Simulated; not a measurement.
Nudged elastic band run: C2H4SSi

The input (input.yaml):

```yaml
crystal:
  periodic: [false, false, false]
  atoms:
    - { symbol: C, position_ang: [0.036537, 1.633555, -0.358417] }
    - { symbol: C, position_ang: [0.023175, 0.238442, 0.016474] }
    - { symbol: Si, position_ang: [0.116654, -1.141472, 0.973837] }
    - { symbol: S, position_ang: [-0.205369, -2.99217, -0.071856] }
    - { symbol: H, position_ang: [-0.196534, 1.640731, -1.445186] }
    - { symbol: H, position_ang: [-0.749817, 2.248994, 0.116753] }
    - { symbol: H, position_ang: [1.018124, 2.133491, -0.260155] }
    - { symbol: H, position_ang: [-0.04276, -3.761572, 1.028549] }
basis:
  gaussian: { orbitals: def2-SVP }
hamiltonian:
  xc: r2scan
neb:
  order_check: false
  images: 9
  f_tol: 0.05
  max_iterations: 60
  initial_path: idpp
  final_atoms:
    - { symbol: C, position_ang: [-0.00927923, 1.6296336, -0.37867256] }
    - { symbol: C, position_ang: [-0.00490845, 0.2282759, -0.01977644] }
    - { symbol: Si, position_ang: [0.37734049, -1.16676389, 0.83652104] }
    - { symbol: S, position_ang: [-0.49999865, -2.97643726, 0.07901748] }
    - { symbol: H, position_ang: [-0.03728057, 1.72173037, -1.48315664] }
    - { symbol: H, position_ang: [-0.84190229, 2.22127721, 0.04415194] }
    - { symbol: H, position_ang: [0.94562273, 2.11152647, -0.0917953] }
    - { symbol: H, position_ang: [0.07041596, -3.76924341, 1.01370947] }
```

Launched with:

```bash
$ dft run input.yaml --threads 2 --pin off --max-ram 3072MiB --backend cpu --events-out ev --progress --plain --runs-dir out
```

Output, in part (warnings, iteration lines, the closing report on the highest movable image, with atoms numbered from 0):

```
NEB end point (image 0): max|allowed force component| = 8.893e-3 eV/Å (the criterion of neb.relax_end_points is 1.000e-2)
NEB end point (image 10): max|allowed force component| = 1.418e-2 eV/Å (the criterion of neb.relax_end_points is 1.000e-2)
NEB iter   1: max|band force component| = 5.735e-1 eV/Å  barrier→ = 0.0144 eV  barrier← = 0.0073 eV  Δτ_max = 0.0504 Å  (357 SCF iters)
NEB iter   2: max|band force component| = 2.063e-1 eV/Å  barrier→ = 0.0090 eV  barrier← = 0.0019 eV  CI = image 7  Δτ_max = 0.0484 Å  (288 SCF iters)
NEB iter   3: max|band force component| = 6.811e-2 eV/Å  barrier→ = 0.0068 eV  barrier← = -0.0003 eV  CI = image 9  Δτ_max = 0.0056 Å  (291 SCF iters)
NEB iter   4: max|band force component| = 4.126e-2 eV/Å  barrier→ = 0.0068 eV  barrier← = -0.0003 eV  CI = image 9  Δτ_max = 0.0000 Å  (551 SCF iters)
Total energy: -20839.14545848 eV, -765.8244703192 hartree
Atom 0 at     0.064895     1.614069    -0.437539 Å, force     0.000878    -0.000147     0.006944 eV/Å
Atom 1 at     0.006444     0.228388    -0.026367 Å, force    -0.003999     0.007826    -0.011562 eV/Å
Atom 2 at     0.308912    -1.146272     0.891746 Å, force     0.000205    -0.009106     0.012491 eV/Å
Atom 3 at    -0.613223    -2.951951     0.179219 Å, force     0.003361     0.003614    -0.005210 eV/Å
Atom 4 at     0.018192     1.655684    -1.544773 Å, force    -0.002106    -0.002174    -0.000109 eV/Å
Atom 5 at    -0.733756     2.262048    -0.031997 Å, force     0.001565     0.000945     0.000029 eV/Å
Atom 6 at     1.046357     2.063502    -0.191653 Å, force     0.000650    -0.000496    -0.004122 eV/Å
Atom 7 at    -0.097812    -3.725469     1.161363 Å, force    -0.000553    -0.000462     0.001540 eV/Å
Dipole moment:     0.112614     0.166294     0.029055 e Å
```

The run converged. The highest image is an end point: on this band no image between the ends rises above it.

Final band:

| image | path coordinate (Å) | energy (kJ/mol) |
| --- | --- | --- |
| 0 | 0.00 | 0.0 |
| 1 | 0.06 | 0.0 |
| 2 | 0.11 | 0.1 |
| 3 | 0.17 | 0.1 |
| 4 | 0.23 | 0.2 |
| 5 | 0.28 | 0.3 |
| 6 | 0.34 | 0.4 |
| 7 | 0.40 | 0.5 |
| 8 | 0.45 | 0.6 |
| 9 | 0.51 | 0.7 |
| 10 | 0.55 | 0.7 |

The run took 2.9 min on 2 CPU threads of a shared host.
